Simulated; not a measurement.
Es2.25+, 96.75 electrons, occupied as [Hg] 5f(up 5.5, down 5.5) 7s(up 0.5, down 0.5) 6p(up 2.75, down 2) (fractional occupations, a model configuration). Calculated with a radial shooting solver on a logarithmic mesh with Libxc functionals: scalar-relativistic Kohn-Sham, BLYP, spin-polarised, spherical densities, finite nucleus; Fermi nuclear charge, rms radius 5.85 fm (estimated from 0.836 A^(1/3) + 0.57 fm).

Normalised radial functions P(r) = r R(r), r in bohr:

```
   r/bohr * 7s down (the largest magnitude, 0.639, reaches the edge; | marks zero)
 0.001295                             | *
 0.001769                             | *
 0.002436                             | *
 0.003327                             | *
 0.004546                             | *
  0.00621                             | *
 0.008484                             | *
  0.01159                             |*
  0.01583                            *|
  0.02163                           * |
  0.02955                          *  |
   0.0407                          *  |
   0.0556                             *
  0.07596                             |   *
   0.1038                             |    *
   0.1418                             *
   0.1937                       *     |
   0.2646                        *    |
   0.3615                             |    *
   0.4938                             |        *
   0.6801                           * |
   0.9291               *             |
    1.269                    *        |
    1.734                             |         *
    2.369                             |                         *
    3.236                             |                          *
    4.421                             |               *
     6.04                             |    *
    8.252                             |*
```

7s down: eigenvalue -19.408 eV, 6 radial nodes at r = 0.0134, 0.0561, 0.144, 0.314, 0.656, 1.50 bohr, <r> = 3.10 bohr, 90 % of the charge inside 4.40 bohr.

The calculation behind this took 0.66 s (wall time) on one thread (processor not recorded).
